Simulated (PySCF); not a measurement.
## Bond energies at PBE0/def2-TZVPP beside a composite method

PySCF, lowest determinants of a PBE0 search. The composite is CCSD(T) extrapolated to the basis-set limit from two correlation-consistent sets, with core-valence (CV) and scalar-relativistic (SR) terms as its label shows; it has no spin–orbit coupling and nothing beyond (T).

| species | state (unpaired electrons) | De PBE0 (eV) | De composite (eV) | composite | dissociates to |
| --- | --- | --- | --- | --- | --- |
| PbI | doublet (π ↑) | 3.01 | 2.88 | CCSD(T)/CBS(DT) | Pb + I |
| SiP | doublet (π ↑) | 3.69 | 3.75 | CCSD(T)/CBS(TQ)+CV+SR | Si + P |
| SeCl | doublet (π ↑) | 2.85 | 2.75 | CCSD(T)/CBS(TQ) | Se + Cl |
| NaS | doublet (π ↑) | 2.53 | 2.57 | CCSD(T)/CBS(DT)+CV+SR | Na + S |
| TeCl | doublet (π ↑) | 2.80 | 2.76 | CCSD(T)/CBS(TQ) | Te + Cl |
| TlC | quartet (σ ↑, π ↑↑) | 2.80 | 2.62 | CCSD(T)/CBS(DT)+CV | Tl + C |
| NaBr | singlet (closed shell) | 3.71 | 3.78 | CCSD(T)/CBS(DT)+CV | Na + Br |
| AtCl | singlet (closed shell) | 2.34 | 2.36 | CCSD(T)/CBS(TQ)+CV | At + Cl |

Question: Does PBE0 bind more or less than the composite, by how much on average, and where is the difference largest?

Answer: PBE0/def2-TZVPP binds about as much on average, method and basis taken together: the mean signed difference is +0.03 eV and the mean absolute one 0.08 eV; it is largest for TlC (+0.18 eV).

The molecules are drawn from runs that passed checks on state, spin purity and fit, so the hardest cases are missing and the errors look smaller than over all diatomics.

Correlated steps freeze the inner cores (5 to 14 orbitals); shallow outer-core shells are correlated. These are scalar-relativistic numbers at best; spin–orbit coupling would shift them, the dissociation energy most. Where the molecule has an RHF reference, its open-shell atoms are computed with UHF. States were picked by a PBE0 search and need not be the measured ground states.
